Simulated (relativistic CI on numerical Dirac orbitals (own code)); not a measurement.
**Sensitivity of the levels of Lv to α and to the nuclear radius**

Method of calculation: Dirac-Coulomb-Breit CI, separate exchange-only KLI orbitals for each configuration, valence Slater integrals scaled by 0.85, P86 correlation energy added to each configuration, derivatives by finite differences, QED left out (own radial code, finite nucleus).

Configuration list (outside the closed core [Rn] 5f14 6d10 7s2): 7p⁴, 7p³7d, 7p³8s, 7p³8p, 7p³8d, 7p³6f, 7p²7d², 7p³7f. Levels of other configurations are missing.

With x = (α/α₀)² − 1 an excitation energy changes as ω = ω₀ + qx; K = 2q/ω₀ is the relative enhancement. Terms are leading LS components, so labels can repeat. The field-shift factor is F = δν/δ⟨r²⟩ for the transition from the lowest level.

Lowest level 7p⁴ ³P2.

| Level | ω₀ (cm⁻¹) | q (cm⁻¹) | K | F (GHz/fm²) |
| --- | --- | --- | --- | --- |
| 7p⁴ ¹S0 | 7517.4 | -1146 | -0.305 | 15.1 |
| 7p³8s ³P°2 | 23786.2 | -38660 | -3.25 | 357 |
| 7p³8s ¹P°1 | 26902.6 | -32500 | -2.42 | 286 |
| 7p³8p ³P1 | 35263.0 | -28580 | -1.62 | 196 |
| 7p³8p ³D2 | 35616.3 | -27790 | -1.56 | 194 |
| 7p³8p ³D3 | 38269.1 | -23360 | -1.22 | 176 |
| 7p³8p ³P1 | 38334.3 | -22870 | -1.19 | 175 |
| 7p³8p ³P2 | 39005.4 | -22760 | -1.17 | 172 |
| 7p³7d ³D°2 | 39784.7 | -22370 | -1.12 | 182 |
| 7p³7d ³F°4 | 40128.6 | -22790 | -1.14 | 184 |
| 7p³7d ³D°3 | 40326.4 | -22330 | -1.11 | 181 |
| 7p³8p ³P0 | 40677.6 | -21300 | -1.05 | 165 |
| 7p³7d ³D°2 | 40996.6 | -22890 | -1.12 | 182 |
| 7p³7d ³P°1 | 41085.7 | -22160 | -1.08 | 181 |
| 7p³7d ³P°0 | 41237.7 | -22020 | -1.07 | 181 |
| 7p³7d ³D°3 | 42019.5 | -23770 | -1.13 | 184 |
| 7p³7d ³D°1 | 42589.6 | -23340 | -1.1 | 178 |
| 7p³8d ³D°2 | 47155.9 | -23180 | -0.983 | 183 |
| 7p³8d ³F°4 | 47214.6 | -23420 | -0.992 | 183 |
| 7p³8d ³D°3 | 47415.2 | -22960 | -0.968 | 182 |
| 7p³6f ³F3 | 47527.3 | -24110 | -1.01 | 184 |
| 7p³6f ³F4 | 47527.9 | -24110 | -1.01 | 184 |
| 7p³6f ³F3 | 47602.5 | -24080 | -1.01 | 184 |

For a near-neutral ion this model can misplace configurations by up to about 10,000 cm⁻¹ (more where the count of f electrons changes) and terms by 10 to 25 % of their spread. Rates follow the energies as ν³ (E1, M1) or ν⁵ (E2), so they and the lifetimes can be off by large factors. The fine structure of a lone outer electron comes out too small, for d and f at times inverted, and misplaced configurations move strength between like terms.
